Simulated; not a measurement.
Nudged elastic band run: BCl2FH

Input file:

```yaml
crystal:
  periodic: [false, false, false]
  atoms:
    - { symbol: B, position_ang: [0.0, 0.0, -0.332834] }
    - { symbol: F, position_ang: [0.0, 0.0, 0.978046] }
    - { symbol: Cl, position_ang: [1.520701, 0.0, -1.183625] }
    - { symbol: Cl, position_ang: [-1.520701, 0.0, -1.183625] }
    - { symbol: H, position_ang: [0.0, 0.0, 4.222037] }
magnetization:
  spin_polarized: true
  initial_magnetization: 1
basis:
  gaussian: { orbitals: def2-SVP }
hamiltonian:
  xc: pbe0
neb:
  order_check: false
  images: 5
  f_tol: 0.05
  max_iterations: 60
  final_atoms:
    - { symbol: B, position_ang: [0.0, 0.0, -0.6448714] }
    - { symbol: F, position_ang: [0.0, 0.0, 2.5743516] }
    - { symbol: Cl, position_ang: [1.527352, 0.0, -1.4622584] }
    - { symbol: Cl, position_ang: [-1.527352, 0.0, -1.4622584] }
    - { symbol: H, position_ang: [0.0, 0.0, 3.4950356] }
  initial_path:
    images:
      - { positions_ang: [[0.0, 0.0, -0.332834], [0.0, 0.0, 0.978046], [1.520701, 0.0, -1.183625], [-1.520701, 0.0, -1.183625], [0.0, 0.0, 4.222037]] }
      - { positions_ang: [[0.0, 0.0, -0.2218894], [0.0, 0.0, 1.17536393], [1.550734, 0.0, -1.0990834], [-1.550734, 0.0, -1.0990834], [0.0, 0.0, 3.74469127]] }
      - { positions_ang: [[0.0, 0.0, -0.1109448], [0.0, 0.0, 1.37268187], [1.580767, 0.0, -1.0145418], [-1.580767, 0.0, -1.0145418], [0.0, 0.0, 3.26734553]] }
      - { positions_ang: [[0.0, 0.0, -2.0e-07], [0.0, 0.0, 1.5699998], [1.6108, 0.0, -0.9300002], [-1.6108, 0.0, -0.9300002], [0.0, 0.0, 2.7899998]] }
      - { positions_ang: [[0.0, 0.0, -0.21495727], [0.0, 0.0, 1.90478373], [1.582984, 0.0, -1.1074196], [-1.582984, 0.0, -1.1074196], [0.0, 0.0, 3.02501173]] }
      - { positions_ang: [[0.0, 0.0, -0.42991433], [0.0, 0.0, 2.23956767], [1.555168, 0.0, -1.284839], [-1.555168, 0.0, -1.284839], [0.0, 0.0, 3.26002367]] }
      - { positions_ang: [[0.0, 0.0, -0.6448714], [0.0, 0.0, 2.5743516], [1.527352, 0.0, -1.4622584], [-1.527352, 0.0, -1.4622584], [0.0, 0.0, 3.4950356]] }
```

Launched with:

```bash
$ dft run input.yaml --threads 2 --pin off --max-ram 3072MiB --backend cpu --events-out ev --progress --plain --runs-dir out
```

Output, in part (warnings, iteration lines, the closing report on the highest movable image, with atoms numbered from 0):

```
NEB end point (image 0): max|allowed force component| = 2.283e-3 eV/Å (the criterion of neb.relax_end_points is 1.000e-2)
NEB end point (image 6): max|allowed force component| = 5.923e-3 eV/Å (the criterion of neb.relax_end_points is 1.000e-2)
NEB iter   1: max|band force component| = 5.351e0 eV/Å  barrier→ = 2.6795 eV  barrier← = 1.1594 eV  Δτ_max = 0.1112 Å  (217 SCF iters)
NEB iter   2: max|band force component| = 3.885e0 eV/Å  barrier→ = 2.0792 eV  barrier← = 0.5591 eV  Δτ_max = 0.1146 Å  (169 SCF iters)
NEB iter   3: max|band force component| = 1.031e1 eV/Å  barrier→ = 2.3509 eV  barrier← = 0.8307 eV  Δτ_max = 0.0539 Å  (168 SCF iters)
NEB iter   4: max|band force component| = 4.979e0 eV/Å  barrier→ = 2.3480 eV  barrier← = 0.8278 eV  Δτ_max = 0.0457 Å  (168 SCF iters)
NEB iter   5: max|band force component| = 1.461e0 eV/Å  barrier→ = 2.2806 eV  barrier← = 0.7605 eV  Δτ_max = 0.0151 Å  (152 SCF iters)
NEB iter   6: max|band force component| = 6.062e0 eV/Å  barrier→ = 2.2485 eV  barrier← = 0.7284 eV  CI = image 3  Δτ_max = 0.1147 Å  (142 SCF iters)
NEB iter   7: max|band force component| = 4.930e0 eV/Å  barrier→ = 2.3477 eV  barrier← = 0.8275 eV  CI = image 3  Δτ_max = 0.2000 Å  (151 SCF iters)
NEB iter   8: max|band force component| = 1.892e0 eV/Å  barrier→ = 2.7143 eV  barrier← = 1.1941 eV  CI = image 3  Δτ_max = 0.1286 Å  (162 SCF iters)
NEB iter   9: max|band force component| = 7.306e-1 eV/Å  barrier→ = 2.7180 eV  barrier← = 1.1979 eV  CI = image 3  Δτ_max = 0.0320 Å  (156 SCF iters)
NEB iter  10: max|band force component| = 2.730e-1 eV/Å  barrier→ = 2.7150 eV  barrier← = 1.1948 eV  CI = image 3  Δτ_max = 0.0111 Å  (137 SCF iters)
NEB iter  11: max|band force component| = 1.363e-1 eV/Å  barrier→ = 2.7154 eV  barrier← = 1.1952 eV  CI = image 3  Δτ_max = 0.0044 Å  (132 SCF iters)
NEB iter  12: max|band force component| = 5.172e-3 eV/Å  barrier→ = 2.7158 eV  barrier← = 1.1957 eV  CI = image 3  Δτ_max = 0.0000 Å  (284 SCF iters)
Total energy: -28431.12609923 eV, -1044.8246128373 hartree
Atom 0 at     0.000000    -0.000000    -0.107455 Å, force     0.000000    -0.000000    -0.006327 eV/Å
Atom 1 at    -0.000000    -0.000000     1.671948 Å, force     0.000000     0.000000     0.004425 eV/Å
Atom 2 at     1.521797     0.000000    -0.928374 Å, force    -0.002213     0.000000     0.002959 eV/Å
Atom 3 at    -1.521797     0.000000    -0.928373 Å, force     0.002213     0.000000     0.002959 eV/Å
Atom 4 at    -0.000000     0.000000     2.792253 Å, force    -0.000000     0.000000    -0.004017 eV/Å
Dipole moment:     0.000000     0.000000    -0.047904 e Å
```

The run converged. Neighbouring images differ by up to 2.5 eV, so the band resolves the path poorly. A vibrational analysis at the climbing image gives 2 clearly imaginary modes (1395i, 583i cm⁻¹): a point of higher order. A lower path may pass nearby, or the ends, which weren't checked, may share the extra mode.

Final band (atoms are numbered from 1 in the order of the input):

```csv
image,path coordinate (Å),energy (eV),B1–F2 (Å),F2–H5 (Å)
0,0.00,0.00,1.31,3.24
1,0.58,0.02,1.31,2.60
2,1.16,0.20,1.32,1.94
3,1.74,2.72,1.78,1.12
4,2.24,1.78,2.33,0.92
5,2.74,1.55,2.77,0.92
6,3.23,1.52,3.22,0.92
```

Time of the run: 110 s on 2 threads of Arm Neoverse V1, with other jobs on the host, peak memory 0.18 GiB.
